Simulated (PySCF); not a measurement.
Isomers of C7H13ClOSi, mass 176.042 u with the commonest isotopes. Computed with PBE0/pcSseg-1 in PySCF (dipole) on a GFN2-xTB geometry, gas phase. One conformer each, none proved a minimum here; rigid rotors.

Task: Order these by radius of gyration √(Σ m r²/M), smallest first.
A. `[CH3:1][C:2]#[C:3][CH2:4][Si@H:5]([CH2:6][Cl:7])[O:8][CH2:9][CH3:10]` with C3–C4–Si5–C6 -67°, C4–Si5–C6–Cl7 175°, C4–Si5–O8–C9 176°, Si5–O8–C9–C10 -153°
B. `[CH3:1]/[C:2](=[C:3](\[SiH3:4])[C:5](=[O:6])[Cl:7])[CH:8]([CH3:9])[CH3:10]` with C2–C3–C5–O6 -110°, C1–C2–C8–C9 -49°
C. `[CH3:1][CH2:2][O:3][C@@H:4]1[CH:5]=[CH:6][C@@H:7]([Cl:8])[C@H:9]1[SiH3:10]` with C1–C2–O3–C4 -174°, C2–O3–C4–C5 -79°, O3–C4–C5–C6 -129°, C5–C6–C7–Cl8 -106°, C6–C7–C9–Si10 -145°, O3–C4–C9–C7 141°

Result: B (2.378 Å), C (2.539 Å), A (2.883 Å).

Task: Order these by rotational constant C, smallest first.
A. `[CH3:1][CH2:2][O:3][C@@H:4]1[CH:5]=[CH:6][C@@H:7]([Cl:8])[C@H:9]1[SiH3:10]` with C1–C2–O3–C4 -174°, C2–O3–C4–C5 -79°, O3–C4–C5–C6 -129°, C5–C6–C7–Cl8 -106°, C6–C7–C9–Si10 -145°, O3–C4–C9–C7 141°
B. `[CH3:1][C:2]#[C:3][CH2:4][Si@H:5]([CH2:6][Cl:7])[O:8][CH2:9][CH3:10]` with C3–C4–Si5–C6 -67°, C4–Si5–C6–Cl7 175°, C4–Si5–O8–C9 176°, Si5–O8–C9–C10 -153°
C. `[CH3:1]/[C:2](=[C:3](\[SiH3:4])[C:5](=[O:6])[Cl:7])[CH:8]([CH3:9])[CH3:10]` with C2–C3–C5–O6 -110°, C1–C2–C8–C9 -49°

Result: B (353.1 MHz), A (462.2 MHz), C (576.0 MHz).

Task: Order these by out-of-plane moment Σ m c² = (Ia + Ib − Ic)/2, smallest first.
A. `[CH3:1][CH2:2][O:3][C@@H:4]1[CH:5]=[CH:6][C@@H:7]([Cl:8])[C@H:9]1[SiH3:10]` with C1–C2–O3–C4 -174°, C2–O3–C4–C5 -79°, O3–C4–C5–C6 -129°, C5–C6–C7–Cl8 -106°, C6–C7–C9–Si10 -145°, O3–C4–C9–C7 141°
B. `[CH3:1]/[C:2](=[C:3](\[SiH3:4])[C:5](=[O:6])[Cl:7])[CH:8]([CH3:9])[CH3:10]` with C2–C3–C5–O6 -110°, C1–C2–C8–C9 -49°
C. `[CH3:1][C:2]#[C:3][CH2:4][Si@H:5]([CH2:6][Cl:7])[O:8][CH2:9][CH3:10]` with C3–C4–Si5–C6 -67°, C4–Si5–C6–Cl7 175°, C4–Si5–O8–C9 176°, Si5–O8–C9–C10 -153°

Result: C (32.01 u·Å²), A (41.53 u·Å²), B (117.97 u·Å²).

```json
{"SMILES": "C/C(=C(\\[SiH3])C(=O)Cl)C(C)C", "point group": "C1", "Ia (u·Å²)": "478.90", "Ib (u·Å²)": "634.40", "Ic (u·Å²)": "877.37", "κ": "-0.08", "μa (D)": "2.93", "μb (D)": "2.42", "μc (D)": "1.06"}
{"SMILES": "CC#CC[Si@H](CCl)OCC", "point group": "C1", "Ia (u·Å²)": "399.64", "Ib (u·Å²)": "1095.46", "Ic (u·Å²)": "1431.08", "κ": "-0.76", "μa (D)": "0.47", "μb (D)": "0.79", "μc (D)": "0.53"}
{"SMILES": "CCO[C@@H]1C=C[C@@H](Cl)[C@H]1[SiH3]", "point group": "C1", "Ia (u·Å²)": "299.02", "Ib (u·Å²)": "877.34", "Ic (u·Å²)": "1093.31", "κ": "-0.81", "μa (D)": "1.93", "μb (D)": "1.29", "μc (D)": "0.08"}
```

Run times: 3 timed runs behind this (PBE0/pcSseg-1 NMR shielding; inputs of 23 atoms) needed 68 s to 2.5 min of wall time each, on one thread of Arm Neoverse N1 or Arm Neoverse V2. The hosts were shared with other jobs, which can slow a run.
